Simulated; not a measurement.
AlMe3 (C₃H₉Al), relaxed as a singlet with RKS PBE-D4/def2-SVP, starting from the GFN2-xTB geometry. Force threshold 0.02 eV/Å.

Start:

Cartesian coordinates in Å:
```
Al 0.0029 0.0003 -0.0075
C -1.9242 0.0842 -0.5173
H -2.4473 0.8972 -0.0017
H -2.4625 -0.8382 -0.2731
H -2.0746 0.2419 -1.5902
C 1.2151 -1.3319 -0.8660
H 1.6103 -2.0597 -0.1490
H 2.0899 -0.8653 -1.3315
H 0.7098 -1.9074 -1.6494
C 0.7114 1.2484 1.3782
H 1.7886 1.1279 1.5348
H 0.2347 1.1026 2.3535
H 0.5460 2.2998 1.1191
```

Task: Estimate the energy that the relaxation releases and the steps that it takes.

Result: 0.06 eV, in 4 steps; 4.7 s on 4 threads of Arm Neoverse V1 on a shared host. No frequencies were taken in this run, so the end may be a saddle point.

Task: Does the start keep its bonding and symmetry?

Result: By distances, no bond broke or formed. The bond that changes most is Al1–C6, from 2.00 to 1.97 Å (atoms count from 1). Point group C3 at the start, C3 at the end, both within 0.05 Å.

Task: Predict the relaxed structure.

Result: 
```xyz
13

Al    0.0023    0.0059   -0.0070
C    -1.9058    0.0961   -0.5022
H    -2.4657    0.9040    0.0123
H    -2.4182   -0.8643   -0.2705
H    -2.0296    0.2443   -1.5976
C     1.1839   -1.3196   -0.8675
H     1.5920   -2.0292   -0.1137
H     2.0700   -0.8285   -1.3265
H     0.6864   -1.9216   -1.6555
C     0.7244    1.2294    1.3627
H     1.8130    1.1130    1.5420
H     0.2074    1.0793    2.3365
H     0.5400    2.2912    1.0869
```
Bond lengths: 3 × Al–C 1.97 Å; 9 × C–H 1.11 Å.
